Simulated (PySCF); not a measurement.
A PySCF script (with the pyscf-properties extension) for the NMR shieldings of `CC[Si@@H]1NC[C@H](CF)N1`, C₅H₁₃FN₂Si, on a GFN2-xTB geometry:

```python
import basis_set_exchange as bse
import numpy as np
from pyscf import gto, dft
from pyscf.prop import nmr

atoms = """
C     3.223345    0.721570    0.244379
C     2.329852   -0.342148   -0.379774
Si    0.711903   -0.568467    0.580402
N    -0.418183   -1.759602    0.072486
C    -1.661965   -1.182058   -0.380041
C    -1.744954    0.216391    0.239205
C    -2.638366    1.151582   -0.571176
F    -3.932040    0.692832   -0.584111
N    -0.391937    0.721664    0.263880
H     4.180691    0.782396   -0.271066
H     2.746235    1.697041    0.194732
H     3.414293    0.490938    1.289654
H     2.144859   -0.086260   -1.423510
H     2.866276   -1.290816   -0.379803
H     0.991188   -0.825783    2.005961
H    -0.184055   -2.627183   -0.376348
H    -1.694064   -1.099100   -1.474471
H    -2.511328   -1.793179   -0.059505
H    -2.163517    0.128761    1.253659
H    -2.663411    2.153682   -0.129983
H    -2.303764    1.209036   -1.611448
H    -0.311468    1.628088    0.694461
"""
names = dict.fromkeys(["C", "Si", "N", "F", "H"], "pcSseg-1")
basis = {el: gto.basis.parse(bse.get_basis(n, elements=[el], fmt="nwchem")) for el, n in names.items()}
mol = gto.M(atom=atoms, basis=basis, charge=0, verbose=0)
mf = dft.RKS(mol, xc="PBE0")
mf.grids.level = 2
mf.grids.alignment = dft.numint.BLKSIZE   # the property module wants whole blocks of grid points
mf.conv_tol = 1e-9
mf.kernel()

calc = nmr.RKS(mf)   # GIAO
C = mf.mo_coeff
Co = C[:, mf.mo_occ > 0]
resp = mf.gen_response(singlet=True, hermi=2)
def vind(x):   # induced exchange potential for any number of trial vectors
    d = np.einsum("pi,xij,qj->xpq", C, 2 * x.reshape(-1, C.shape[1], Co.shape[1]), Co, optimize=True)
    return np.einsum("xpq,pi,qj->xij", resp(d - d.transpose(0, 2, 1)), C, Co, optimize=True).ravel()
mo1, _ = nmr.rhf.solve_mo1(calc, with_cphf=vind)
sigma = calc.kernel(mo1)
for i, s in enumerate(sigma):   # ppm
    print("%2d %-2s %9.2f" % (i, mol.atom_pure_symbol(i), np.trace(s) / 3))
```

Question: What does it print?

Answer: 
```
 0 C     179.33
 1 C     174.31
 2 Si    352.32
 3 N     242.45
 4 C     134.08
 5 C     129.92
 6 C      94.28
 7 F     424.72
 8 N     231.38
 9 H      30.34
10 H      30.98
11 H      30.75
12 H      31.12
13 H      31.23
14 H      26.38
15 H      31.74
16 H      28.66
17 H      27.98
18 H      27.94
19 H      26.90
20 H      27.31
21 H      31.75
```

These numbers come from an equivalent density-fitted implementation of the same equations, which agrees with the script to about 0.01 ppm for H and up to a few tenths of a ppm for heavy atoms, so last digits may differ.

Size and cost of the density-fitted run: 225 basis functions, 110 s wall time on 1 thread of an Intel Xeon, shared host; peak memory 1.1 GiB.
